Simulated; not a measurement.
Consider the formal hydrolysis of the Sn–S bond: `FC[S][SnH2][Cl]` + H₂O → `[OH][SnH2][Cl]` + `FCS`.

Gas-phase electronic energies from the program, PBE0-D4/def2-TZVP geometries. CCSD(T)/CBS is the MP2 limit (def2-TZVPP, def2-QZVPP) plus CCSD(T) − MP2 in def2-TZVPP, frozen cores. This one scheme is used for every species. Functionals use def2-TZVPP. B3LYP here is the variant with VWN-RPA as its local correlation; programs differ in this. def2 core potentials past Kr. For Sn outer-core shells are correlated without core-valence functions, which leaves a few kJ/mol of doubt a bond. One conformer a species, not always the lowest.

```
             level  ΔE (kJ/mol)  difference from CCSD(T)/CBS
            PBE-D4         42.2                         -0.5
         r2SCAN-D4         37.5                         -5.2
           PBE0-D4         45.5                          2.8
          B3LYP-D4         39.2                         -3.5
           ωB97X-V         33.8                         -8.9
           ωB97M-V         37.9                         -4.8
               PBE         35.4                         -7.3
              PBE0         39.3                         -3.4
             B3LYP         28.3                        -14.4
     HF/def2-TZVPP         26.4                        -16.3
SCS-MP2/def2-TZVPP         35.1                         -7.6
CCSD(T)/def2-TZVPP         37.6                         -5.1
     HF/def2-QZVPP         25.2                        -17.5
    MP2/def2-QZVPP         45.3                          2.6
      HF/CBS(def2)         25.1                        -17.6
    CCSD/CBS(def2)         40.7                         -2.0
       CCSD(T)/CBS         42.7                            0
```

Largest T1 diagnostic among the species: 0.013.

The D4 term adds +11.0 kJ/mol with B3LYP and +6.2 kJ/mol with PBE0; it sums over pairs of atoms, weighted by their polarisabilities, and B3LYP, whose exchange is more repulsive, gets the larger term. In def2-TZVPP, CCSD(T) changes the Hartree–Fock value by +11.2 kJ/mol (the triples alone add +2.0 kJ/mol) and MP2 changes it by +16.4 kJ/mol. From PBE to PBE0 (25 % exact exchange), in def2-TZVPP and without D4, ΔE moves by +3.9 kJ/mol.

CCSD(T)/CBS has its own doubt, a few kJ/mol and more with outer-core shells, so smaller differences from it don't rank the levels.

Wall-clock times of runs on species here (3 to 9 atoms): CCSD(T)/def2-QZVPP single point, 1.4 s on 2 threads; PBE0-D4/def2-TZVPP single point (4 runs), 0.2 to 7 s each on 2 to 4 threads; r2SCAN-D4/def2-TZVPP single point (4 runs), 0.45 to 11 s each on 2 to 4 threads; wB97M-V/def2-TZVPP single point (4 runs), 0.55 to 23 s each on 2 to 4 threads; PBE0-D4/def2-TZVP relaxation (4 runs), 0.8 to 91 s each on 2 to 4 threads; PBE0-D4/def2-TZVP vibrational analysis (3 runs), 0.8 to 67 s each on 2 threads. They ran on Arm Neoverse N1 or Arm Neoverse V1 (where recorded). Some hosts were shared with other jobs. The program was a development build.
